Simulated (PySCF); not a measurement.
**Field gradients at the hydrogen positions**

Compound: C₅H₈Cl₂.
SMILES with atom numbers: `[CH2:1]=[C:2]([CH3:3])[CH2:4][CH:5]([Cl:6])[Cl:7]` (hydrogens: H8, H9 on C1; H10, H11, H12 on C3; H13, H14 on C4; H15 on C5)

Structure used (GFN2-xTB), in Å, numbered top down from 1:
```xyz
15
C5H8Cl2 angstrom
C     -0.7151    0.8854    1.5537
C     -0.5466    0.1122    0.4941
C     -1.5829   -0.0255   -0.5794
C      0.7170   -0.6889    0.3000
C      1.5108   -0.2087   -0.9046
Cl     1.9713    1.4996   -0.7099
Cl     2.9845   -1.1897   -1.1053
H     -1.6167    1.4548    1.7006
H      0.0403    0.9864    2.3139
H     -1.2639    0.4901   -1.4845
H     -1.7431   -1.0731   -0.8279
H     -2.5259    0.4084   -0.2601
H      1.3452   -0.6154    1.1889
H      0.4697   -1.7415    0.1363
H      0.9510   -0.2858   -1.8379
```

Level: PBE0/pcSseg-1 (PySCF, non-relativistic); Q(2H) = 0.00286 b; rigid geometry, the same for H and D, with no vibrational averaging.

**Question.** Rank these positions by the coupling χzz of a deuteron there, largest first.
A. H9 (vinylic hydrogen)
B. H15 (methine hydrogen)
C. H11 (methyl hydrogen)
D. H14 (methylene hydrogen)

**Answer.** A (227 kHz), C (210 kHz), D (200 kHz), B (195 kHz).

**Question.** Tabulate Vzz, the asymmetry η and χzz = 234.96 MHz × Q × Vzz for every hydrogen position.

**Answer.** 
| atom | bonded to | bond length (Å) | Vzz (au) | η | χzz (kHz) |
| --- | --- | --- | --- | --- | --- |
| H8 | C1 | 1.076 | 0.3381 | 0.06 | 227 |
| H9 | C1 | 1.076 | 0.3375 | 0.06 | 227 |
| H10 | C3 | 1.089 | 0.3116 | 0.03 | 209 |
| H11 | C3 | 1.089 | 0.3123 | 0.03 | 210 |
| H12 | C3 | 1.086 | 0.3166 | 0.03 | 213 |
| H13 | C4 | 1.091 | 0.2995 | 0.03 | 201 |
| H14 | C4 | 1.094 | 0.2978 | 0.02 | 200 |
| H15 | C5 | 1.091 | 0.2903 | 0.03 | 195 |

**Question.** How does χzz go with the bond length over the 8 C–H bonds?

**Answer.** A straight-line fit has a slope of -17.0 kHz for each 0.01 Å, with a correlation coefficient of -0.95, over lengths from 1.076 to 1.094 Å. The longer bonds have the smaller couplings here.

One conformer (not necessarily the lowest) at the GFN2-xTB geometry, without solvent, vibrations or thermal averaging. GFN2-xTB bond lengths can be off by several hundredths of an ångström, more for odd bonds, and the gradients follow them. With a basis this small, the couplings can be 20 % off.

The PBE0/pcSseg-1 NMR shielding run behind this (15 atoms in its input) needed 30 s (wall time) on one thread of Intel Xeon Platinum 8259CL, with a peak memory of 0.79 GiB. The host was shared with other jobs.
